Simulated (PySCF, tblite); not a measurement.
Isomers of C8H11N3, one GFN2-xTB conformer each. Single-point energies are computed at PBE0/pcSseg-1 (PySCF, gas phase, no added dispersion term), electronic only.

| SMILES | GFN2-xTB relative energy (kJ/mol) |
| --- | --- |
| CCc1cnnnc1C1CC1 | 120.4 |
| CCCn1cc(C#N)c(C)n1 | 0.0 |

Conformers: `[CH3:1][CH2:2][c:3]1[cH:4][n:5][n:6][n:7][c:8]1[CH:9]1[CH2:10][CH2:11]1` with C1–C2–C3–C4 99°, N7–C8–C9–C10 31°; `[CH3:1][CH2:2][CH2:3][n:4]1[cH:5][c:6]([C:7]#[N:8])[c:9]([CH3:10])[n:11]1` with C1–C2–C3–N4 -66°, C2–C3–N4–C5 103°.

What does PBE0/pcSseg-1 give for the same structures?

```csv
SMILES,PBE0/pcSseg-1 E (Eh),PBE0/pcSseg-1 (kJ/mol),GFN2-xTB (kJ/mol),point group
CCCn1cc(C#N)c(C)n1,-475.09540,0.0,0.0,C1
CCc1cnnnc1C1CC1,-475.02199,192.7,120.4,C1
```

Both levels put the same isomer lowest. As drawn, the lower has a C≡N group, which the higher lacks; the higher has a three-membered ring, which the lower lacks.

Which frontier levels, dipoles and rotational constants go with these structures?

| SMILES | HOMO (eV, PBE0/pcSseg-1) | LUMO (eV) | dipole (D) | A, B, C (MHz) |
| --- | --- | --- | --- | --- |
| CCCn1cc(C#N)c(C)n1 | -7.35 | -0.54 | 5.25 | 2051, 676.2, 577.6 |
| CCc1cnnnc1C1CC1 | -6.79 | -1.43 | 5.80 | 1405, 1109, 685.8 |

What happens when harmonic zero-point energies from GFN2-xTB frequencies are added?

| SMILES | ZPE (kJ/mol) | electronic (kJ/mol) | with ZPE (kJ/mol) |
| --- | --- | --- | --- |
| CCCn1cc(C#N)c(C)n1 | 469.3 | 0.0 | 0.0 |
| CCc1cnnnc1C1CC1 | 469.4 | 192.7 | 192.8 |

The zero-point energies span 0.1 kJ/mol. The order is unchanged.

Wall time of the runs with 22 atoms in the input: PBE0/pcSseg-1 NMR shielding in PySCF (2 runs), 82 to 93 s each. They ran on one thread of Arm Neoverse N1 or Intel Xeon Platinum 8259CL. The hosts were shared, so the times are rough.
